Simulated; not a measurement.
Input:

Input:
```yaml
crystal:
  periodic: [false, false, false]
  atoms:
    - {symbol: Ge, position_ang: [-0.49936587, -0.04344398, 0.35752797]}
    - {symbol: O, position_ang: [0.73760062, 0.25449783, -0.65934168]}
    - {symbol: O, position_ang: [-1.81092852, -0.01356427, 1.21133741]}
    - {symbol: H, position_ang: [1.56790389, -0.19839581, -0.91844151]}
basis:
  gaussian:
    orbitals: def2-TZVP
hamiltonian:
  xc: b3lyp
  dispersion: d3bj
total_charge: 1
relax: {f_tol: 0.002, max_steps: 150}
```

Problem. Predict the final energy.

Solution. -2227.80071 Eh (B3LYP-D3(BJ)/def2-TZVP). The basis has 116 functions.

It need not be the lowest isomer of its formula.
